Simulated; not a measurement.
## CH2F2Sn: structure from calculated spectroscopic constants

These gas-phase data were calculated for one isomer of CH2F2Sn at B3LYP-D3(BJ)/def2-SVP (harmonic, unscaled wavenumbers; equilibrium rotational constants with average atomic masses):

| Quantity | Value |
| --- | --- |
| rotational constants | 9.26, 1.987, 1.726 GHz |
| all wavenumbers above 1500 cm⁻¹ | 3052, 1683 |

Candidates:

(1) `F[CH](F)[SnH]`, a singlet
(2) `F[CH2][Sn][F]`, a singlet
(3) `[CH2]=[Sn]([F])[F]`, a singlet

Question: Which structure fits?

Answer: Candidate (1). The band at 1683 cm⁻¹ lies where the Sn–H stretch is expected; (2), (3) have no mode between 1650 and 2000 cm⁻¹.

The same quantities for all candidates:

```
     rotational constants (GHz)  wavenumbers above 1500 cm⁻¹  E above the lowest, B3LYP-D3(BJ)/def2-SVP (kcal/mol)
(1)          9.26, 1.987, 1.726                   3052, 1683                                                  34.0
(2)         8.278, 2.268, 1.801                   3057, 2997                                                   0.0
(3)         5.471, 4.293, 2.591                   3184, 3074                                                  25.5
```

Harmonic stretches to hydrogen usually lie a few per cent above observed fundamentals. Each candidate is one conformer. Atoms past krypton carry core potentials. Programs: an electronic-structure code.

Timing: 6 timed runs behind this (inputs of 6 atoms) needed 45 s to 3.8 min of wall time each (median 2 min), on one thread of Intel Xeon at 2.5 GHz (Skylake/Cascade Lake). Launch command: `dft run input.yaml --threads 1 --pin off --max-ram 2610MiB --events-out events.jsonl --progress --plain --runs-dir runs`. The hosts were shared, so the times are rough. The program was a development build.
